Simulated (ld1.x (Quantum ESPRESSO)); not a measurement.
# PBEsol ultrasoft dataset for zirconium, scalar-relativistic all-electron reference.

ld1.x (Quantum ESPRESSO) 7.5 was run on this input:

```
&input
   title='Zr', zed=40., rel=1, dft='PBESOL', iswitch=3,
   config='[Kr] 4d2 5s0 5p0',
   nld=3, rlderiv=2.85, eminld=-7.0, emaxld=5.0, deld=0.02
 /
 &inputp
   pseudotype=3, tm=.true., lloc=-1, rcloc=1.70,
   nlcc=.true., rcore=0.75,
   file_pseudopw='Zr.UPF', file_wfcaegen='ae.wfc', file_wfcncgen='nc.wfc', file_beta='beta', file_chi='chi', file_wfcusgen='us.wfc'
 /
6
4S  1  0   2.00   0.00  1.55  1.65  0.0
5S  2  0   0.00   0.00  1.55  1.65  0.0
4P  2  1   6.00   0.00  2.20  2.60  0.0
5P  3  1   0.00   0.00  2.20  2.60  0.0
4D  3  2   2.00   0.00  2.05  2.55  0.0
4D  3  2   0.00   1.00  2.05  2.55  0.0
 &test
   configts(1)='4s2 4p6 4d2 5s0 5p0'
 /
```

Command:

```bash
ld1.x < Zr.in > Zr.out
```

The program printed (shortened: banner, matrices, multipoles, cross overlaps and the repeated all-electron block are left out):

```
Program LD1 v.7.5
     --------------------------- All-electron run ----------------------------

     Zr
     scalar relativistic calculation

     atomic number is 40.00
     dft =PBESOL   lsd =0 sic =0 latt =0  beta=0.20 tr2=1.0E-14
     Exchange-correlation= PBESOL
                           (   1   4  10   8   0   0   0)
     mesh =1225 r(mesh) = 100.59681 a.u. xmin = -7.00 dx = 0.01250
     1 Ry =  13.60569312 eV, c = 137.03599908

     n l     nl                  e(Ry)          e(Ha)          e(eV)
     1 0     1S 1( 2.00)     -1310.3390      -655.1695    -17828.0701
     2 0     2S 1( 2.00)      -182.4892       -91.2446     -2482.8916
     2 1     2P 1( 6.00)      -162.8870       -81.4435     -2216.1905
     3 0     3S 1( 2.00)       -30.7799       -15.3899      -418.7813
     3 1     3P 1( 6.00)       -24.3953       -12.1976      -331.9149
     4 0     4S 1( 2.00)        -5.0661        -2.5330       -68.9275
     4 1     4P 1( 6.00)        -3.4454        -1.7227       -46.8776
     3 2     3D 1(10.00)       -13.9078        -6.9539      -189.2248
     4 2     4D 1( 2.00)        -1.2690        -0.6345       -17.2656
     5 0     5S 1( 0.00)        -1.1689        -0.5844       -15.9035
     5 1     5P 1( 0.00)        -0.8449        -0.4224       -11.4949

     final scf error:  9.8E-15 reached in  31 iterations

     Etot =   -7191.492497 Ry,   -3595.746248 Ha,  -97845.240004 eV

     Ekin =    7393.898898 Ry,    3696.949449 Ha,  100599.119395 eV
     Encl =  -17280.407708 Ry,   -8640.203854 Ha, -235111.924314 eV
     Eh   =    2918.010362 Ry,    1459.005181 Ha,   39701.553521 eV
     Exc  =    -222.994050 Ry,    -111.497025 Ha,   -3033.988606 eV

     normalization and overlap integrals

     s(1S/1S) =  1.000000  <r> =   0.0371  <r2> =    0.0019  r(max) =   0.0241
     s(2S/2S) =  1.000000  <r> =   0.1627  <r2> =    0.0312  r(max) =   0.1368
     s(2P/2P) =  1.000000  <r> =   0.1418  <r2> =    0.0246  r(max) =   0.1093
     s(3S/3S) =  1.000000  <r> =   0.4588  <r2> =    0.2414  r(max) =   0.4060
     s(3P/3P) =  1.000000  <r> =   0.4624  <r2> =    0.2492  r(max) =   0.4010
     s(4S/4S) =  1.000000  <r> =   1.2121  <r2> =    1.6661  r(max) =   1.0764
     s(4P/4P) =  1.000000  <r> =   1.3635  <r2> =    2.1304  r(max) =   1.1748
     s(3D/3D) =  1.000000  <r> =   0.4526  <r2> =    0.2479  r(max) =   0.3451
     s(4D/4D) =  1.000000  <r> =   2.0015  <r2> =    4.7692  r(max) =   1.5662
     s(5S/5S) =  1.000000  <r> =   3.1797  <r2> =   11.3569  r(max) =   2.8537
     s(5P/5P) =  1.000000  <r> =   3.8247  <r2> =   16.4485  r(max) =   3.4422

     ------------------------ End of All-electron run ------------------------

     --------------------- Generating US pseudopotential ---------------------

      Generating local potential from pseudized AE potential:
      Matching radius rcloc =   1.7000

      Local pseudo, rcloc= 1.709 Estimated cut-off energy=     8.12 Ry

      Computing core charge for nlcc:

       r > 0.76 : true rho core
       r < 0.76 : rho core = a sin(br)/r    a=  26.55  b=   3.54

      Integrated core pseudo-charge :   7.36

      Wfc   4S  rcut= 1.547  Using Troullier-Martins method
      Wfc-us  4S rcutus= 1.667  Estimated cut-off energy=    18.85 Ry

      Wfc   5S  rcut= 1.547  Using Troullier-Martins method
      Wfc-us  5S rcutus= 1.667  Estimated cut-off energy=    35.79 Ry

      Wfc   4P  rcut= 2.195  Using Troullier-Martins method
      Wfc-us  4P rcutus= 2.615  Estimated cut-off energy=    12.89 Ry

      Wfc   5P  rcut= 2.195  Using Troullier-Martins method
      Wfc-us  5P rcutus= 2.615  Estimated cut-off energy=     9.97 Ry

      Wfc   4D  rcut= 2.036  Using Troullier-Martins method
      Wfc-us  4D rcutus= 2.550  Estimated cut-off energy=    17.94 Ry

      Wfc   4D  rcut= 2.036  Using Troullier-Martins method
      Wfc-us  4D rcutus= 2.550  Estimated cut-off energy=    33.43 Ry

     ------------------- End of pseudopotential generation -------------------

     Computing logarithmic derivative in   2.83599

       Warning: n=2, l=0 expected 1 nodes, found 2
       Setting wfc to zero for this iteration
       (This warning will only be printed once per wavefunction)

       Zero norm: self consistency problem; state:  4 (l=  0, j=0.0)

       Warning: n=3, l=1 expected 1 nodes, found 2
       Setting wfc to zero for this iteration
       (This warning will only be printed once per wavefunction)

       Zero norm: self consistency problem; state:  5 (l=  1, j=0.0)
     Computing logarithmic derivative in   2.83599
     Computing the partial wave expansion
     R is outside the sphere for l=    0 j= 0.00
     R is outside the sphere for l=    0 j= 0.00
     R is outside the sphere for l=    1 j= 0.00
     R is outside the sphere for l=    1 j= 0.00
     R is outside the sphere for l=    2 j= 0.00
     R is outside the sphere for l=    2 j= 0.00

     ---------------------- Testing the pseudopotential ----------------------

     Zr
     scalar relativistic calculation

     atomic number is 40.00   valence charge is 12.00
     dft =PBESOL   lsd =0 sic =0 latt =0  beta=0.20 tr2=1.0E-14
     mesh =1225 r(mesh) = 100.59681 xmin = -7.00 dx = 0.01250

     n l     nl             e AE (Ry)        e PS (Ry)    De AE-PS (Ry)
     1 0     4S   1( 2.00)       -5.06608       -5.06607       -0.00000
     2 1     4P   1( 6.00)       -3.44544       -3.44544       -0.00000
     3 2     4D   1( 2.00)       -1.26900       -1.26900        0.00000
     2 0     5S   1( 0.00)       -1.16888       -1.16888        0.00000
     3 1     5P   1( 0.00)       -0.84486       -0.84486        0.00000

     eps = 2.2E-15  iter =  3

     Etot =   -7191.492497 Ry,   -3595.746248 Ha,  -97845.240004 eV
     Etotps =  -109.916571 Ry,     -54.958285 Ha,   -1495.491131 eV

     Ekin =      17.923133 Ry,       8.961566 Ha,     243.856641 eV
     Encl =    -177.166337 Ry,     -88.583169 Ha,   -2410.470815 eV
     Ehrt =      62.395289 Ry,      31.197644 Ha,     848.931151 eV
     Ecxc =     -29.559359 Ry,     -14.779679 Ha,    -402.175566 eV
     (Ecc =     -16.869057 Ry,      -8.434529 Ha,    -229.515216 eV)
     Epseu=      16.490704 Ry,       8.245352 Ha,     224.367457 eV

     ---------------------- End of pseudopotential test ----------------------
```

A Bessel basis up to 400 Ry misses an occupied level by 1.51 Ry, so cutoffs and ghosts were not judged. Its overlap operator is not positive definite in a basis up to 400 Ry (lowest eigenvalue d -4.12), so the file is unfit for use: the generalised eigenproblem breaks down once the basis is large enough, and its test numbers describe a broken file.

Generation and configuration tests took about 1.5 s on one core of a shared server CPU.
